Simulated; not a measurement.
Excited configurations of Rf IV: one electron is placed in a higher orbital outside [Rn] 5f14. The ground configuration is [Rn] 5f14 7s1. Calculated with a radial shooting solver on a logarithmic mesh with Libxc functionals: scalar-relativistic Kohn-Sham, PBE, spin-polarised, spherical densities, finite nucleus; open shells are filled with parallel spins first (spin-orbit coupling, left out, can overturn this in heavy ions); Fermi nuclear charge, rms radius 5.95 fm (estimated from 0.836 A^(1/3) + 0.57 fm). Excitation = E - E(ground); binding = E(ion) - E, where the ion is the core of charge +4; n* = 4/sqrt(2 binding) in atomic units, and the quantum defect is n - n*.

outer orbital  excitation (eV)  binding (eV)  quantum defect  eigenvalue (eV)
6d                       1.356        30.879           3.345          -25.896
6f                      18.094        14.141           2.076          -11.955
7p                       8.754        23.482           3.955          -20.683
7d                      16.623        15.612           3.266          -13.780
7f                      22.871         9.365           2.179           -8.176

The Delta-SCF ionisation energy is 32.235 eV (NIST Atomic Spectra Database: 31.87 eV, theoretical). Self-interaction in the functional shifts the binding energies and quantum defects, so they are the method's values and not measured ones.

Time and hardware: 7 timed runs behind this took 0.34 to 0.38 s of wall time each (median 0.34 s), on one thread (processor not recorded).
